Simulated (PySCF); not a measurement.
C2H5BBrP.
Cartesian coordinates in Å at the PBE0-D3(BJ)/def2-SVP level; atoms count from 1:
```xyz
10
C2H5BBrP angstrom
C     -1.501    0.196    0.294
C     -0.200   -0.012    0.030
B      0.959    0.485    0.926
P      2.773    0.119    0.493
Br     0.614    1.658    2.414
H     -2.298   -0.200   -0.343
H     -1.812    0.775    1.171
H      0.051   -0.602   -0.860
H      3.318   -0.084    1.790
H      2.646   -1.247    0.111
```

Computed, not measured: TDDFT CAM-B3LYP/def2-SVPD, vertical, gas phase, core orbitals frozen in the response in PySCF 2.14.0, density-fitted response routines. The CAM-B3LYP/def2-SVPD calculation is non-relativistic and has no spin–orbit coupling, an omission that weighs most on bromine.

Kohn–Sham orbitals with the atoms that hold most of them (Löwdin shares over 4%, at most four atoms; ? is withheld):

| orbital | ε (eV) | atoms |
| --- | --- | --- |
| LUMO+2 | 1.38 | Br5 46%, P4 19%, H9 10%, B3 8% |
| LUMO+1 | 0.76 | B3 41%, Br5 23%, P4 10%, H10 7% |
| LUMO | -1.22 | ? |
| HOMO | -8.63 | ? |
| HOMO-1 | -9.51 | Br5 38%, C2 23%, C1 21%, B3 7% |
| HOMO-2 | -9.61 | Br5 65%, B3 10%, P4 9%, C2 6% |
| HOMO-3 | -10.84 | Br5 42%, B3 18%, C2 15%, C1 10% |

Question: Give the leading atoms of the LUMO.

Answer: B3 (bonded to Br, C and P) 30%; C1 (bonded to C and 2 H) 22%; C2 (bonded to B, C and H) 16%; P4 (bonded to B and 2 H) 12%. By element: carbon 39%, boron 30%, phosphorus 12%.

Question: Which atoms hold the HOMO, and with what shares?

Answer: P4 (bonded to B and 2 H) 54%; Br5 (bonded to B) 15%; B3 (bonded to Br, C and P) 14%; H9 (bonded to P) 5%.

Question: How does S1 compare with the orbital gap of 7.41 eV?

Answer: S1 is at 4.34 eV (f = 0.066), 3.07 eV below the gap, made of HOMO→LUMO (80%), HOMO-2→LUMO (8%). 

Next come S2 at 5.17 eV (f 0.153), HOMO-2→LUMO (48%), HOMO-1→LUMO (33%), HOMO→LUMO (16%); S3 at 5.42 eV (f 0.168), HOMO-1→LUMO (56%), HOMO-2→LUMO (41%); S4 at 6.08 eV (f 0.0006), HOMO-4→LUMO (89%); S5 at 6.32 eV (f 0.075), HOMO-3→LUMO (63%), HOMO-5→LUMO (28%).

One conformer stands for the species.

Time and hardware: the TDDFT CAM-B3LYP/def2-SVPD run behind this (10 atoms in its input) took 2.5 min (wall time) on one thread (processor not recorded).
